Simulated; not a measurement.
Neutral tin, 50 electrons, occupied as [Kr] 4d10 5s2 5p2.

Calculated with a radial shooting solver on a logarithmic mesh with Libxc functionals: scalar-relativistic Kohn-Sham, PBEsol, spin-unpolarised, spherical densities, finite nucleus; Fermi nuclear charge, rms radius 4.6519 fm.

Energy parts (eV):
part                       energy
total                 -168011.040
kinetic                175393.313
electron-nucleus      -406354.372
Hartree                 67357.815
exchange-correlation    -4407.796

Orbitals (lengths in bohr, moments of r in powers of bohr; r(90%) holds 90 % of the orbital's charge):
| orbital | occ. | eigenvalue (eV) | <r^2> | <1/r> | <r> | r(90%) |
|---|---|---|---|---|---|---|
| 1s | 2 | -28997.15 | 0.001144 | 53.06 | 0.02907 | 0.0522 |
| 2s | 2 | -4377.845 | 0.01859 | 12.11 | 0.1256 | 0.194 |
| 2p | 6 | -3930.865 | 0.01467 | 11.64 | 0.1096 | 0.178 |
| 3s | 2 | -844.5547 | 0.1318 | 4.299 | 0.3396 | 0.499 |
| 3p | 6 | -698.4837 | 0.1325 | 4.093 | 0.3379 | 0.508 |
| 3d | 10 | -473.3907 | 0.1176 | 3.864 | 0.3147 | 0.496 |
| 4s | 2 | -133.7365 | 0.7584 | 1.696 | 0.8186 | 1.19 |
| 4p | 6 | -89.5648 | 0.8974 | 1.539 | 0.8860 | 1.30 |
| 4d | 10 | -25.7928 | 1.441 | 1.217 | 1.100 | 1.71 |
| 5s | 2 | -10.5947 | 6.546 | 0.5395 | 2.393 | 3.56 |
| 5p | 2 | -3.7090 | 12.22 | 0.3973 | 3.229 | 4.98 |

The highest occupied level is 5p at -3.709 eV. Summed over all electrons, <r^2> = 61.21 bohr^2, which gives a Langevin (diamagnetic) susceptibility term of -48.5 x 10^-6 cm^3/mol. For comparison, the ionisation energy in NIST's Atomic Spectra Database is 7.344 eV (measured). In exact Kohn-Sham theory the highest level is minus the ionisation energy, but local and semilocal functionals leave it too shallow, through self-interaction and a potential that decays too fast; potentials with the right tail come closer.

Beside tabulated values, note that spin-unpolarised runs miss the spin-polarisation part of the exchange energy of open shells.

Time and hardware: the run behind this took 0.12 s on one thread (processor not recorded).
